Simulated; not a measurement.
Correlation energies of C2H4AlB, SMILES `[BH]1C=[CH][AlH]1` by basis set

Cartesian coordinates in Å:
```
B -0.153 -0.830 0.983
C 0.487 0.520 0.627
C -0.082 0.929 -0.554
Al -0.441 -0.911 -1.064
H -0.414 -1.215 2.082
H 1.108 1.170 1.249
H -0.101 1.978 -0.847
H -0.404 -1.641 -2.475
```

Total charge 0; spin multiplicity 1. The geometry is a stationary point of PBE0-D4/def2-TZVP. Frozen core, restricted reference. CBS rows extrapolate triple and quadruple zeta; past MP2 they add the triple-zeta difference.

```
     basis     HF (Eh)  MP2 corr.
  def2-SVP  -344.43374   -0.39540
def2-TZVPP  -344.63092   -0.48041
def2-QZVPP  -344.64216   -0.51168
```

Q: Estimate the CCSD correlation energy and the (T) correction in each basis where they were run (hartree).

A: 
| basis | CCSD corr. | (T) |
| --- | --- | --- |
| def2-SVP | -0.43538 | -0.01806 |
| def2-TZVPP | -0.51529 | -0.02551 |
| CBS(def2) | -0.56972 | as TZ |

Wall-clock times of runs on this molecule (8 atoms): PBE0-D4/def2-SVP single point, 0.55 s; PBE0-D4/def2-TZVP vibrational analysis, 57 s. They ran on 2 threads of Intel Xeon Platinum 8581C. The hosts were shared, and the program was a development build.
